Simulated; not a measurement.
Results of a calculation; reference values are marked as such.
All-electron atom: Db+ in [Rn] 5f14 6d2 7s2 (the NIST ground configuration). Level of theory: scalar-relativistic Kohn-Sham, PBE, spin-unpolarised, spherical densities, point nucleus (a radial shooting solver on a logarithmic mesh with Libxc functionals).

Normalised radial functions P(r) = r R(r), r in bohr:

r              5d       6s
0.001044   0.0001   0.1151
0.001226   0.0001   0.1241
0.001427   0.0001   0.1327
0.001674   0.0002   0.1415
0.001949   0.0003   0.1493
0.002288   0.0005   0.1566
0.002663   0.0007   0.1622
0.003125   0.0011   0.1661
0.003667   0.0017   0.1671
0.004269   0.0025   0.1645
0.00501    0.0037   0.1572
0.005833   0.0055   0.1449
0.006845   0.0082   0.1252
0.008032   0.0122   0.0978
0.009351   0.0178   0.0641
0.01097    0.0263   0.0205
0.01277    0.0378  -0.0275
0.01499    0.0549  -0.0828
0.01759    0.0787  -0.1389
0.02048    0.1093  -0.1873
0.02403    0.1520  -0.2254
0.02798    0.2039  -0.2409
0.03283    0.2712  -0.2264
0.03822    0.3459  -0.1770
0.04486    0.4310  -0.0863
0.05264    0.5131   0.0361
0.06128    0.5740   0.1635
0.07191    0.5991   0.2784
0.08372    0.5636   0.3342
0.09825    0.4425   0.3032
0.1153     0.2263   0.1667
0.1342    -0.0544  -0.0403
0.1575    -0.3845  -0.2766
0.1834    -0.6610  -0.4331
0.2152    -0.8227  -0.4398
0.2505    -0.7804  -0.2608
0.294     -0.4977   0.0768
0.345     -0.0116   0.4350
0.4016     0.5343   0.6384
0.4713     1.0495   0.5864
0.5487     1.3593   0.2704
0.6439     1.4318  -0.2356
0.7556     1.2712  -0.7374
0.8796     0.9894  -1.0593
1.032      0.6631  -1.1612
1.202      0.3983  -1.0536
1.41       0.2021  -0.8102
1.655      0.0876  -0.5346
1.927      0.0337  -0.3128
2.261      0.0102  -0.1524
2.632      0.0027  -0.0657
3.089      0.0005  -0.0224
3.596      0.0001  -0.0066
4.22       0.0000  -0.0014
4.952      0.0000  -0.0002
5.765      0.0000  0.0000
6.765      0.0000  0.0000
7.875      0.0000  0.0000
9.242      0.0000  0.0000

5d: eigenvalue -189.95 eV, 2 radial nodes at r = 0.131, 0.346 bohr, <r> = 0.675 bohr, 90 % of the charge inside 0.977 bohr. 6s: eigenvalue -93.193 eV, 5 radial nodes at r = 0.0117, 0.0504, 0.131, 0.284, 0.600 bohr, <r> = 1.11 bohr, 90 % of the charge inside 1.57 bohr.

Timing: the calculation behind this took 0.29 s on one thread (processor not recorded).
